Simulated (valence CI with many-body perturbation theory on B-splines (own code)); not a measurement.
## Fr⁷³⁺: electric-dipole lines

Computed by valence CI with perturbative core correlation (CI+MBPT): four valence electrons over a frozen Dirac-Fock core [Ne], radial functions for each j: 11 s, 11 p, 10 d, 8 f, 5 g, 2 h, with the one-electron correlation potential Σ1, the two-electron term Σ2, the three-electron term Σ3, Breit, model QED; selected CI, second order for the rest, scaled by the run's own slope (own B-spline code, finite nucleus).

The last digits are not significant, and no measured levels were compared; by estimate large intervals hold to a few tenths of a per cent, small ones and those within an open d or f shell to about a per cent. Among the levels kept, up to 590 cm⁻¹ of a level comes from second order outside the variational space, and about a tenth of that is noise between levels of different J, which matters for small intervals.

Lines 51 to 100 of 553 in falling wavelength, among levels below 3231.3 eV, chosen from the strongest by gf and those to the six lowest levels. Wavelengths and rates use the calculated energies. Electric multipoles are in the length gauge with retardation, E1 and E2 with the static RPA response of the core. Weak lines are less certain than strong ones. Lines between different terms over intervals too small for the method are left out, as are lines whose strength nearly cancels. The highest levels of a list are the least certain.

Levels are named by their leading jj configuration (3d3/2^4 stands for four electrons in 3d with j = 3/2), which in mixed levels can hold well under half, so a name can repeat and another be missing. Letters in brackets count levels of one name in rising energy.

```tsv
λ vac (nm)	Upper	Lower	A (s⁻¹)	S (a.u.)
4.953	(3p1/2^2 3d5/2^2) J=2	(3s 3p1/2 3d5/2^2) J=3 [a]	1.13e+11	3.38e-02
4.909	(3p1/2^2 3d3/2 3d5/2) J=4	(3s 3p1/2 3d3/2 3d5/2) J=4 [b]	4.28e+10	2.25e-02
4.905	(3s 3p1/2^2 3p3/2) J=1	(3s^2 3p1/2 3p3/2) J=1	2.46e+10	4.30e-03
4.886	(3s 3p1/2 3p3/2 3d5/2) J=4 [c]	(3s^2 3p3/2 3d5/2) J=4	2.96e+10	1.54e-02
4.877	(3p1/2^2 3d5/2^2) J=4	(3s 3p1/2 3d5/2^2) J=5	1.07e+11	5.50e-02
4.874	(3s 3p1/2^2 3d3/2) J=2	(3s 3p1/2^2 3p3/2) J=1	1.41e+10	4.03e-03
4.873	(3s 3p1/2 3p3/2 3d3/2) J=2 [d]	(3s^2 3p3/2 3d3/2) J=3	5.08e+10	1.45e-02
4.846	(3p1/2^2 3d3/2 3d5/2) J=4	(3s 3p1/2 3d3/2 3d5/2) J=5	1.09e+11	5.49e-02
4.831	(3p1/2^2 3p3/2 3d3/2) J=2	(3s 3p1/2 3p3/2 3d3/2) J=3 [a]	5.31e+10	1.48e-02
4.827	(3p1/2 3p3/2^2 3d3/2) J=2 [b]	(3s 3p3/2^2 3d3/2) J=3 [a]	6.22e+10	1.73e-02
4.804	(3p1/2 3p3/2^2 3d3/2) J=3 [b]	(3s 3p3/2^2 3d3/2) J=4	9.06e+10	3.47e-02
4.800	(3p1/2^2 3d3/2 3d5/2) J=3	(3s 3p1/2 3d3/2 3d5/2) J=2 [a]	3.66e+10	1.40e-02
4.800	(3p1/2^2 3p3/2 3d5/2) J=4	(3s 3p1/2 3p3/2 3d5/2) J=5	8.72e+10	4.28e-02
4.789	(3s 3p1/2 3d3/2 3d5/2) J=2 [a]	(3s 3p1/2 3p3/2 3d5/2) J=3 [b]	5.81e+10	1.58e-02
4.785	(3s 3p1/2 3d3/2 3d5/2) J=5	(3s 3p1/2 3p3/2 3d5/2) J=4 [c]	1.79e+10	1.06e-02
4.783	(3s^2 3p1/2 3d3/2) J=2	(3s^2 3p1/2 3p3/2) J=2	1.66e+10	4.48e-03
4.782	(3p1/2^2 3d3/2^2) J=2	(3s 3p1/2 3d3/2^2) J=2 [a]	6.91e+10	1.87e-02
4.761	(3p1/2^2 3p3/2^2) J=2	(3s 3p1/2 3p3/2^2) J=3	1.07e+11	2.85e-02
4.756	(3p1/2^2 3d3/2 3d5/2) J=3	(3s 3p1/2 3d3/2 3d5/2) J=4 [a]	9.90e+10	3.68e-02
4.753	(3p1/2^2 3p3/2 3d3/2) J=3	(3s 3p1/2 3p3/2 3d3/2) J=4	1.14e+11	4.25e-02
4.746	(3p1/2^2 3d3/2^2) J=2	(3p1/2^2 3p3/2 3d3/2) J=3	7.97e+10	2.10e-02
4.723	(3p1/2^2 3d3/2 3d5/2) J=2	(3p1/2^2 3p3/2 3d5/2) J=3	7.21e+10	1.87e-02
4.697	(3p1/2^2 3p3/2 3d5/2) J=3	(3s 3p1/2 3p3/2 3d5/2) J=4 [b]	5.46e+10	1.96e-02
4.589	(3s^2 3p1/2 3d3/2) J=2	(3s^2 3p1/2 3p3/2) J=1	2.68e+08	6.40e-05
4.583	(3p1/2^2 3p3/2 3d3/2) J=1	(3p1/2^2 3p3/2^2) J=2	1.12e+11	1.60e-02
4.527	(3p1/2^2 3d5/2^2) J=4	(3s 3p1/2 3d5/2^2) J=4 [a]	2.38e+10	9.81e-03
4.495	(3s 3p1/2^2 3d3/2) J=1	(3s 3p1/2^2 3p3/2) J=2	9.15e+09	1.23e-03
4.450	(3s 3p1/2 3d3/2 3d5/2) J=4 [a]	(3s 3p1/2 3p3/2 3d5/2) J=5	2.44e+10	9.55e-03
4.444	(3s 3p1/2 3d3/2 3d5/2) J=4 [b]	(3s 3p1/2 3p3/2 3d5/2) J=4 [b]	3.05e+10	1.19e-02
4.347	(3s 3p1/2^2 3d3/2) J=2	(3s 3p1/2^2 3p3/2) J=2	1.59e+10	3.22e-03
4.327	(3p1/2^2 3p3/2 3d5/2) J=4	(3s 3p1/2 3p3/2 3d5/2) J=4 [a]	5.00e+10	1.80e-02
4.131	(3p1/2^2 3d3/2 3d5/2) J=4	(3p1/2^2 3p3/2 3d5/2) J=4	3.79e+10	1.19e-02
4.097	(3s 3p1/2 3d3/2 3d5/2) J=5	(3s 3p1/2 3p3/2 3d5/2) J=5	2.55e+10	9.53e-03
3.900	(3s^2 3p1/2 3d3/2) J=1	(3s^2 3p1/2 3p3/2) J=2	1.20e+10	1.06e-03
3.770	(3s^2 3p1/2 3d3/2) J=1	(3s^2 3p1/2 3p3/2) J=1	2.88e+09	2.28e-04
3.181	(3s 3p1/2 3d5/2^2) J=4 [b]	(3s^2 3d3/2 3d5/2) J=3	5.92e+10	8.46e-03
3.106	(3s 3p1/2 3d3/2 3d5/2) J=3 [d]	(3s^2 3d3/2^2) J=2	9.05e+10	9.36e-03
2.964	(3s 3p1/2^2 3d5/2) J=3	(3s^2 3p1/2 3d3/2) J=2	3.28e+09	2.95e-04
2.942	(3s 3p1/2 3d5/2^2) J=4 [a]	(3s 3p1/2 3p3/2 3d5/2) J=3 [c]	6.34e+10	7.17e-03
2.887	(3s 3p1/2 3d5/2^2) J=3 [b]	(3s 3p1/2 3p3/2 3d5/2) J=2 [d]	4.17e+11	3.47e-02
2.865	(3s 3p1/2 3d3/2 3d5/2) J=3 [b]	(3s 3p1/2 3p3/2 3d3/2) J=3 [c]	1.19e+11	9.66e-03
2.853	(3s 3p1/2 3d5/2^2) J=3 [a]	(3s 3p1/2 3p3/2 3d5/2) J=2 [c]	1.43e+11	1.15e-02
2.851	(3s 3p1/2 3d5/2^2) J=2 [b]	(3s 3p1/2 3p3/2 3d5/2) J=2 [d]	1.21e+11	6.91e-03
2.840	(3s 3p1/2 3d5/2^2) J=1 [a]	(3s 3p1/2 3p3/2 3d5/2) J=2 [d]	1.77e+11	6.00e-03
2.834	(3s 3p1/2 3d5/2^2) J=4 [b]	(3s 3p1/2 3p3/2 3d5/2) J=3 [d]	5.52e+11	5.58e-02
2.834	(3s 3p1/2 3d5/2^2) J=5	(3s 3p1/2 3p3/2 3d5/2) J=4 [c]	2.70e+11	3.33e-02
2.833	(3s 3p1/2 3d3/2 3d5/2) J=4 [b]	(3s 3p1/2 3p3/2 3d3/2) J=3 [c]	2.89e+11	2.92e-02
2.823	(3s 3p1/2 3p3/2 3d5/2) J=2 [b]	(3s 3p1/2 3p3/2^2) J=2 [b]	1.70e+11	9.46e-03
2.823	(3s 3p1/2 3d5/2^2) J=4 [a]	(3s 3p1/2 3p3/2 3d5/2) J=3 [b]	1.25e+11	1.25e-02
2.817	(3s 3p1/2 3d3/2 3d5/2) J=2 [b]	(3s 3p1/2 3p3/2 3d3/2) J=1 [c]	1.38e+11	7.63e-03
```

Cost: the run behind this needed 2 min (wall time) on one thread of AMD EPYC 7R43 (Zen 3). The host was shared with other jobs, which can slow a run.
